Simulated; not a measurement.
A set of 12 reactions (substitution), with CCSD(T)/CBS values in kJ/mol:

```csv
reaction,ΔE
`CCC(Cl)CCl` + HCl → `CCC(Cl)Cl` + `CCl`,41.9
`F/C=C\C=C(F)F` + NH₃ → `NC=C(F)F` + `C=CF`,59.0
`O=C/C(F)=C/F` + `[OH][GeH3]` → `O=C[O][GeH3]` + `F/C=C/F`,-44.6
`FC(F)(F)COBCl` + H₂S → `SCOBCl` + `FC(F)F`,23.1
`CC(C)Cl` + `C[O][In]([OH])[SH]` → `C[O][In]([SH])[O]C(C)C` + HCl,19.9
`COC(N)(F)F` + H₂S → `NC(F)(F)S` + CH₃OH,47.9
`C/N=C\[SiH2]S` + CH₃NH₂ → `C/N=C/NC` + `[SiH3]S`,-24.3
`[NH2][GaH][CH]=O` + `[SH][GaH2]` → `O=C[S][GaH2]` + `[NH2][GaH2]`,-17.0
`OCB(F)Br` + `CBN` → `CBNCO` + `FBBr`,38.5
`CCC(O)O` + H–F → `OC(O)F` + `CC`,12.5
`CB(O)OCF` + `[CH2]1[NH][AlH]1` → `FC[N]1[CH2][AlH]1` + `CB(O)O`,-24.9
`CO[SiH](C)N` + `NB(F)[SiH2]Cl` → `CNB(F)[SiH2]Cl` + `CO[SiH2]N`,75.9
```

Program: an electronic-structure code. Geometries: PBE0-D4/def2-TZVP. ΔE: electronic, gas phase. CCSD(T)/CBS is the MP2 limit (def2-TZVPP, def2-QZVPP) plus CCSD(T) − MP2 in def2-TZVPP, frozen cores. This one scheme is used for every species. Double bonds are as drawn, so ΔE can hold a change between cis and trans. DFT in def2-TZVPP. B3LYP here is the variant with VWN-RPA as its local correlation; programs differ in this. Elements past krypton have def2 core potentials. For Br, Ga, Ge, In outer-core shells are correlated without core-valence functions, which leaves a few kJ/mol of doubt a bond. Scalar relativity is left out up to krypton. One conformer a species, not always the lowest.

(1) Give the mean, mean absolute and largest difference (level minus CCSD(T)/CBS, kJ/mol) for: r2SCAN-D4, PBE0-D4, B3LYP-D4, ωB97M-V, B2PLYP, r2SCAN, HF/def2-TZVPP, MP2/def2-TZVPP, SCS-MP2/def2-TZVPP, CCSD/def2-TZVPP, CCSD(T)/def2-TZVPP, HF/CBS(def2), MP2/CBS(def2), CCSD/CBS(def2). (Best estimate.)

The largest T1 diagnostic in the set is 0.016, for `O=C[S][GaH2]` (customary mark 0.02).

CCSD(T)/CBS is a level of theory with its own doubt, and the functionals carry their triple-zeta basis error, so these figures describe this set and don't rank the functionals.

Answers

(1) The calculation gave: 
```csv
level,mean,mean absolute,largest
r2SCAN-D4,-2.9,5.5,-20.1
PBE0-D4,-3.2,4.2,-13.4
B3LYP-D4,-4.2,4.3,-17.0
ωB97M-V,-1.5,4.1,-14.4
B2PLYP,-3.7,5.0,-17.3
r2SCAN,-3.2,5.8,-21.9
HF/def2-TZVPP,-3.7,11.5,-35.0
MP2/def2-TZVPP,-0.5,3.2,7.3
SCS-MP2/def2-TZVPP,-1.7,3.1,-6.5
CCSD/def2-TZVPP,-0.2,4.0,9.5
CCSD(T)/def2-TZVPP,-0.5,3.0,7.3
HF/CBS(def2),-3.9,11.4,-34.2
MP2/CBS(def2),0.0,4.5,7.5
CCSD/CBS(def2),0.3,1.4,4.2
```

Wall-clock times of runs on species here (2 to 19 atoms): PBE0-D4/def2-TZVPP single point (46 runs), 0.15 to 19 s each on 2 to 4 threads, plus one NVIDIA H100 GPU for 5 of the runs; B97M-V/def2-TZVPP single point (32 runs), 0.45 to 16 s each on 2 to 4 threads, plus one NVIDIA H100 GPU for 2 of the runs; CCSD(T)/def2-QZVPP single point (13 runs), 0.75 s to 4.8 min each on 2 to 4 threads, plus one NVIDIA H100 GPU for 3 of the runs; PBE0-D4/def2-TZVP vibrational analysis (30 runs), 1.2 s to 4 min each on 2 to 4 threads. They ran on various AMD EPYC, Arm Neoverse and Intel Xeon processors (where recorded). Some hosts and some GPUs were shared, and the program was a development build.
